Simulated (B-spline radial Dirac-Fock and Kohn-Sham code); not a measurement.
**Form factor and incoherent scattering function of Au²³⁺**

System: the Au²³⁺ ion, configuration 1s2 2s2 2p6 3s2 3p6 3d10 4s2 4p6 4d10 4f10.

Input file task.json (cfg lists n, l and occupation; rrms is the nuclear radius in fm):

```json
{"items": [{
  "Z": 79,
  "q": 23,
  "cfg": [[1, 0, 2], [2, 0, 2], [2, 1, 6], [3, 0, 2], [3, 1, 6], [3, 2, 10], [4, 0, 2], [4, 1, 6], [4, 2, 10], [4, 3, 10]],
  "A": 197,
  "rrms": 5.4371,
  "do": ["scatter"],
  "s": [0.0, 0.06, 0.07, 0.09, 0.1, 0.13, 0.15, 0.19, 0.23, 0.28, 0.34, 0.42, 0.51, 0.62, 0.76, 0.93, 1.14, 1.39, 1.69, 2.06, 2.52, 3.07, 3.75],
  "pz": [0, 0.1, 0.14, 0.19, 0.27, 0.38, 0.52, 0.73, 1.0, 1.4, 2.0, 2.7, 3.8, 5.3, 7.4, 10.0, 14.0, 20.0, 28.0, 39.0, 54.0],
  "hv_scatter": [1000, 2000, 10000, 17479.3, 20000, 50000, 500000, 1000000]
}]}
```

Launch: `python xray_run.py task.json out`

Calculated with a radial atomic solver, using relativistic Hartree-Fock (Dirac-Fock) wave functions, averaged over the configuration. f₀ is the Fourier transform of the spherical electron density, S the Waller-Hartree incoherent function, and s = sin θ/λ. The electron scattering factor follows from the Mott-Bethe formula f_e = 0.023934 Å⁻¹·(Z − f₀)/s².

| s (Å⁻¹) | f₀ | S | f_e (Å) |
| --- | --- | --- | --- |
| 0 | 56.000 | 0.000 | – |
| 0.06 | 55.823 | 0.131 | 154.085 |
| 0.07 | 55.760 | 0.179 | 113.516 |
| 0.09 | 55.604 | 0.294 | 69.131 |
| 0.1 | 55.512 | 0.362 | 56.217 |
| 0.13 | 55.179 | 0.608 | 33.736 |
| 0.15 | 54.911 | 0.805 | 25.625 |
| 0.19 | 54.268 | 1.274 | 16.397 |
| 0.23 | 53.491 | 1.835 | 11.541 |
| 0.28 | 52.344 | 2.653 | 8.137 |
| 0.34 | 50.741 | 3.775 | 5.851 |
| 0.42 | 48.286 | 5.451 | 4.167 |
| 0.51 | 45.215 | 7.482 | 3.109 |
| 0.62 | 41.230 | 10.033 | 2.352 |
| 0.76 | 36.166 | 13.202 | 1.775 |
| 0.93 | 30.555 | 16.764 | 1.341 |
| 1.14 | 24.966 | 20.686 | 0.995 |
| 1.39 | 20.353 | 24.794 | 0.726 |
| 1.69 | 17.000 | 29.088 | 0.520 |
| 2.06 | 14.499 | 33.480 | 0.364 |
| 2.52 | 12.092 | 37.618 | 0.252 |
| 3.07 | 9.503 | 41.133 | 0.176 |
| 3.75 | 7.097 | 44.210 | 0.122 |

f₀ starts at the number of electrons, 56, and has fallen to half at s ≈ 1.03 Å⁻¹. The sum of ⟨r²⟩ over the electrons is 6.671 bohr². For an ion f_e diverges as s goes to zero, because of the net charge.
